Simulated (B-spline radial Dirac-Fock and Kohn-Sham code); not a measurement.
**X-ray form factors of protactinium in several charge states**

The computed values come from a radial B-spline solver: configuration-average Dirac-Fock orbitals.

Configurations: Pa⁶⁺ [Xe] 4f14 5d10 6s2 6p5; Pa⁸⁺ [Xe] 4f14 5d10 6s2 6p3; Pa¹²⁺ [Xe] 4f14 5d10 6s1; Pa¹³⁺ [Xe] 4f14 5d10; Pa¹⁴⁺ [Xe] 4f14 5d9. The first column is f₀ of Pa⁶⁺, the others are differences from it.

| s (Å⁻¹) | Pa⁶⁺ | Δ Pa⁸⁺ | Δ Pa¹²⁺ | Δ Pa¹³⁺ | Δ Pa¹⁴⁺ |
| --- | --- | --- | --- | --- | --- |
| 0 | 85.000 | -2.000 | -6.000 | -7.000 | -8.000 |
| 0.05 | 84.280 | -1.868 | -5.659 | -6.620 | -7.600 |
| 0.1 | 82.237 | -1.513 | -4.728 | -5.579 | -6.500 |
| 0.15 | 79.181 | -1.037 | -3.444 | -4.132 | -4.961 |
| 0.2 | 75.515 | -0.562 | -2.098 | -2.597 | -3.310 |
| 0.25 | 71.620 | -0.182 | -0.938 | -1.249 | -1.831 |
| 0.3 | 67.779 | +0.059 | -0.109 | -0.255 | -0.704 |
| 0.35 | 64.155 | +0.168 | +0.361 | +0.340 | +0.020 |
| 0.4 | 60.807 | +0.178 | +0.526 | +0.585 | +0.381 |
| 0.45 | 57.729 | +0.133 | +0.484 | +0.582 | +0.474 |
| 0.5 | 54.889 | +0.069 | +0.333 | +0.436 | +0.404 |
| 0.6 | 49.781 | -0.031 | -0.003 | +0.050 | +0.109 |
| 0.7 | 45.297 | -0.060 | -0.175 | -0.183 | -0.100 |
| 0.8 | 41.365 | -0.043 | -0.175 | -0.216 | -0.149 |
| 0.9 | 37.931 | -0.014 | -0.094 | -0.137 | -0.099 |
| 1 | 34.923 | +0.007 | -0.009 | -0.035 | -0.026 |
| 1.1 | 32.259 | +0.017 | +0.044 | +0.040 | +0.028 |
| 1.2 | 29.863 | +0.017 | +0.063 | +0.074 | +0.051 |
| 1.4 | 25.701 | +0.006 | +0.037 | +0.055 | +0.032 |
| 1.6 | 22.264 | -0.004 | -0.004 | +0.003 | -0.010 |
